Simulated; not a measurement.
All-electron atom: Mo11+ in [Ne] 3s2 3p5 3d10 4s2 4p2 (not the ground configuration).

All-electron calculation, scalar-relativistic Kohn-Sham, PBE, spin-polarised, spherical densities, finite nucleus; open shells are filled with parallel spins first (spin-orbit coupling, left out, can overturn this in heavy ions); Fermi nuclear charge, rms radius 4.4091 fm. Program: a radial shooting solver on a logarithmic mesh with Libxc functionals.

Energy parts (hartree):
total: -3996.47908
kinetic: 4122.27072
electron-nucleus: -9364.45408
Hartree: 1361.03194
exchange-correlation: -115.32766

Orbitals (lengths in bohr, moments of r in powers of bohr):
orbital,occ.,eigenvalue (hartree),<r^2>,<r^4>,<r>
1s up,1,-737.8133,0.001669,7.205e-06,0.03517
1s down,1,-737.7511,0.001668,7.204e-06,0.03516
2s up,1,-111.8884,0.02780,0.001330,0.1536
2s down,1,-111.8517,0.02779,0.001328,0.1536
2p up,3,-101.0420,0.02186,0.0009510,0.1338
2p down,3,-100.9813,0.02186,0.0009507,0.1338
3s up,1,-26.00856,0.2052,0.06457,0.4235
3s down,1,-25.89420,0.2052,0.06455,0.4236
3p up,3,-22.43313,0.2081,0.06968,0.4234
3p down,2,-22.31592,0.2081,0.06961,0.4235
3d up,5,-16.64254,0.1937,0.07021,0.4029
3d down,5,-16.53723,0.1932,0.06977,0.4025
4s up,1,-9.42143,1.060,1.589,0.9726
4s down,1,-9.24358,1.065,1.608,0.9739
4p up,2,-8.27998,1.179,1.993,1.023
4p down,0,-8.10441,1.189,2.035,1.026

The highest occupied level is 4p up at -225.31 eV. The electron density at the nucleus is 9.285e+04 e/bohr^3 (large components only). Spin moment in Bohr magnetons: 3.

Run time: the calculation behind this needed 0.34 s of wall time on one thread (processor not recorded).
